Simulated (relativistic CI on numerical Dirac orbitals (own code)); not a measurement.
# Inner-shell lines of Br

Method of calculation: Dirac-Coulomb-Breit CI, KLI orbitals optimised for each configuration, model QED (radiative potential, 1s self-energy scaled to tabulated hydrogen-like ionisation energies), unscaled Slater integrals (own radial code, finite nucleus).

Configurations in the expansion (outside the closed core [Ne] 3s2 3d10): 3p6 4s2 4p5, 3p5 4s2 4p5 4d, 3p5 4s2 4p5 5s, 3p5 4s2 4p5 5d, 3p5 4s 4p6 5d, 3p5 4s 4p6 5s, 3p6 4s 4p6. Levels of other configurations are missing.

The table holds the strongest lines. The upper levels have an inner-shell vacancy. Auger decay, open to those above the ionisation limit, is not computed, and radiative decays to configurations outside the model are missing too. Absolute energies can be off by a few tenths of a per cent, and with unscaled integrals term splittings come out 10 to 25 % too wide, so close lines can change order. LS names give the leading component, which can be well under half, for lower levels too. Brackets number the levels in order of energy.

```tsv
E (eV)	Upper	Lower	A (s⁻¹)	gA (s⁻¹)
189.82	3p5 4s2 4p5 5s 2P_1/2 [4]	3p6 4s2 4p5 2P°_3/2 [1]	2.13e+09	4.26e+09
189.82	3p5 4s2 4p5 5s 2P_3/2 [5]	3p6 4s2 4p5 2P°_3/2 [1]	1.33e+09	5.33e+09
190.10	3p5 4s2 4p5 5s 2D_5/2 [7]	3p6 4s2 4p5 2P°_3/2 [1]	3.25e+09	1.95e+10
190.40	3p5 4s2 4p5 5s 2P_3/2 [9]	3p6 4s2 4p5 2P°_1/2 [2]	1.12e+09	4.48e+09
190.69	3p5 4s2 4p5 5s 4P_5/2 [8]	3p6 4s2 4p5 2P°_3/2 [1]	4.36e+08	2.62e+09
190.86	3p5 4s2 4p5 5s 2P_3/2 [9]	3p6 4s2 4p5 2P°_3/2 [1]	1.73e+09	6.93e+09
190.90	3p5 4s2 4p5 5s 2D_3/2 [11]	3p6 4s2 4p5 2P°_1/2 [2]	1.99e+09	7.95e+09
190.90	3p5 4s2 4p5 5s 2S_1/2 [12]	3p6 4s2 4p5 2P°_1/2 [2]	3.49e+09	6.97e+09
191.36	3p5 4s2 4p5 5s 2D_3/2 [11]	3p6 4s2 4p5 2P°_3/2 [1]	1.21e+09	4.83e+09
192.21	3p5 4s2 4p5 5s 2S_1/2 [30]	3p6 4s2 4p5 2P°_3/2 [1]	1.61e+09	3.22e+09
192.47	3p5 4s 4p6 5s 2P°_3/2 [153]	3p6 4s 4p6 2S_1/2 [3]	4.26e+09	1.70e+10
192.76	3p5 4s2 4p5 5d 2D_5/2 [47]	3p6 4s2 4p5 2P°_3/2 [1]	6.05e+08	3.63e+09
192.79	3p5 4s2 4p5 4d 4P_3/2 [49]	3p6 4s2 4p5 2P°_3/2 [1]	8.18e+08	3.27e+09
192.89	3p5 4s 4p6 5s 2P°_1/2 [154]	3p6 4s 4p6 2S_1/2 [3]	4.42e+09	8.85e+09
196.98	3p5 4s2 4p5 5s 4D_3/2 [101]	3p6 4s2 4p5 2P°_1/2 [2]	1.91e+09	7.63e+09
197.42	3p5 4s2 4p5 5s 4P_3/2 [100]	3p6 4s2 4p5 2P°_3/2 [1]	8.79e+08	3.52e+09
197.60	3p5 4s2 4p5 5s 2P_1/2 [102]	3p6 4s2 4p5 2P°_3/2 [1]	2.17e+09	4.34e+09
197.64	3p5 4s2 4p5 5s 2D_5/2 [103]	3p6 4s2 4p5 2P°_3/2 [1]	1.95e+09	1.17e+10
197.81	3p5 4s2 4p5 5s 2D_3/2 [104]	3p6 4s2 4p5 2P°_3/2 [1]	7.75e+08	3.10e+09
199.55	3p5 4s 4p6 5s 4P°_3/2 [172]	3p6 4s 4p6 2S_1/2 [3]	2.15e+09	8.58e+09
```

Cost: the run behind this needed 0.39 s (wall time) on one thread (processor not recorded).
